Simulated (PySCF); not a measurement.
Molecule: allyl acetate, C5H8O2.

Bonds (- single, = double, # triple, : aromatic): C1=C2, C2-C3, C3-O4, O4-C5, C5-C6, C5=O7. C1 carries H8, H9; C2 carries H10; C3 carries H11, H12; C6 carries H13, H14, H15. H8 is cis to C3; H9 is trans to C3.

Frames of a GFN2-xTB Langevin trajectory at 400 K; GIAO PBE0/pcSseg-1 shieldings in PySCF 2.14.0 with density-fitted response routines, gas phase, non-relativistic; equivalent atoms averaged within each frame.

Chemical shifts δ = σref − σ; $^{13}$C (186.93 ppm) and $^{1}$H (31.72 ppm) against TMS; $^{17}$O (336.08 ppm) vs H2O, all at this level. The references are static minima.

How do the shifts (ppm) fluctuate along the trajectory?

Results:


```csv
time (fs),C5,C2,C1,C3,C6,O7,O4,H10,H8,H9
optimised geometry,175.5,141.9,127.9,69.7,23.0,439.1,222.8,6.05,5.74,5.61
250,169.8,148.2,124.7,67.2,26.9,408.2,238.3,6.18,5.66,5.53
425,176.8,150.8,128.6,74.5,27.3,435.0,219.6,6.14,5.81,5.54
625,169.0,143.3,127.6,67.1,25.8,437.0,201.1,5.68,5.47,6.22
800,176.1,134.0,140.7,69.1,19.7,437.0,197.2,6.15,5.50,5.92
1000,174.5,142.9,124.2,64.5,26.3,424.2,229.2,5.94,5.78,5.33
mean of frames,173.3,143.8,129.2,68.5,25.2,428.3,217.1,6.02,5.65,5.71
standard deviation,3.6,6.4,6.7,3.7,3.1,12.4,17.7,0.21,0.16,0.36
```

5 frames give an uncertainty of the mean of about the standard deviation over 2.2 at best, since frames this close in time may not be independent; classical motion lacks zero-point vibration, and the reference would need the same averaging.

Run times: 6 timed runs behind this (PBE0/pcSseg-1 NMR shielding; inputs of 15 atoms) needed 17 to 43 s of wall time each (median 40 s), on one thread (processor not recorded).
